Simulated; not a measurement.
C$_{3}$H$_{6}$F$_{2}$Si (`FC[Si]1(F)CC1`). Total charge 0; spin multiplicity 1.

```xyz
12

F     1.033    2.025    0.415
C     1.662    0.881   -0.059
Si    0.382   -0.489   -0.225
F     1.127   -1.793   -0.769
C    -1.359   -0.176   -0.629
C    -1.065   -0.630    0.861
H     2.129    1.113   -1.021
H     2.457    0.605    0.641
H    -1.724    0.840   -0.746
H    -1.924   -0.890   -1.221
H    -1.256    0.118    1.625
H    -1.462   -1.605    1.127
```

Task: List the harmonic frequencies (cm⁻¹, unscaled) at PBE0-D4/def2-TZVP. (An estimate is asked.)

Result: The calculation gave: 73, 107, 174, 229, 259, 326, 558, 570, 695, 727, 762, 798, 843, 917, 963, 1025, 1037, 1075, 1185, 1239, 1319, 1403, 1419, 1465, 3046, 3098, 3130, 3133, 3203, 3217.

Task: Is this a minimum?

Result: Yes, all 30 modes are real.

Task: Give the ideal-gas thermochemistry at 298.15 K and 1 bar (rigid rotor, harmonic oscillator; point group Cs, symmetry number 1).

Result: Zero-point energy 227.3 kJ/mol; H(298) − E = 249.1 kJ/mol; entropy 355.3 J/(mol·K), of which translation 167.3, rotation 114.9, vibration 73.1; G(298) − E = 143.2 kJ/mol. Modes under 100 cm⁻¹ are hindered rotations or soft bends, so the harmonic entropy is rough.

Task: Rotational constants (cm⁻¹)?

Result: 0.1248, 0.07933, 0.05591.

Wall-clock times of runs on this molecule (12 atoms): PBE0-D4/def2-TZVP relaxation, 36 s; PBE0-D4/def2-TZVP vibrational analysis, 3.1 min. They ran on 4 threads of AMD EPYC 7B13. The hosts were shared, so the times are rough. The program was a development build.
